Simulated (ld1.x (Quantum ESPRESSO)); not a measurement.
# Plane-wave convergence, TM potential for La (Z = 57)

```json
{
  "Element": "lanthanum (La)",
  "Generator": "ld1.x (Quantum ESPRESSO) 7.5",
  "Type": "norm-conserving Troullier–Martins (Kleinman–Bylander form)",
  "Functional": "PBEsol",
  "Relativity": "scalar-relativistic",
  "Frozen core": "[Xe]",
  "Valence charge": "3",
  "Reference configuration": "4f0 5d1 6s1.5 6p0 (charge +0.5)",
  "Partial waves": "6p (bound, empty): rc 3.85 bohr; 5d (bound): rc 2.65 bohr; 4f (bound, empty): rc 1.20 bohr; 6s (bound): rc 3.95 bohr",
  "Local potential": "the s channel",
  "Core correction": "none"
}
```

The pseudo-atom Hamiltonian at the reference potential is diagonalised in spherical Bessel functions j_l(qr) that vanish at 20 bohr, with q² up to the cutoff. All-electron valence levels (Ry): 6p -0.2424, 5d -0.4199, 4f -0.5275, 6s -0.4396.

Task: How do the lowest levels (Ry) of each channel move with the cutoff, and are there ghosts?

Result:

| cutoff (Ry) | p #1 | d #1 | d #2 | f #1 | s #1 | Σ f·Δε (mRy) |
| --- | --- | --- | --- | --- | --- | --- |
| 8 | -0.2422 | -0.3996 | -0.0492 | 0.0103 | -0.4395 | 20.5 |
| 10 | -0.2422 | -0.4146 | -0.0502 | 0.0103 | -0.4395 | 5.4 |
| 12 | -0.2423 | -0.4190 | -0.0505 | 0.0103 | -0.4395 | 1.0 |
| 15 | -0.2423 | -0.4198 | -0.0505 | 0.0103 | -0.4396 | 0.1 |
| 18 | -0.2423 | -0.4199 | -0.0505 | 0.0103 | -0.4396 | 0.1 |
| 21 | -0.2424 | -0.4199 | -0.0505 | 0.0103 | -0.4396 | 0.0 |
| 400 | -0.2424 | -0.4199 | -0.0505 | -0.5274 | -0.4396 | 0.0 |

Result: no extra level below or beside the all-electron valence levels (p, d, f, s tested); 10 mRy is reached at 10 Ry and 1 mRy at 15 Ry.

The cutoffs count occupied waves only; the empty 4f level needs 200 Ry at the loose tolerance.

Timing: the run behind this took 2.9 s (wall time) on one thread (processor not recorded).
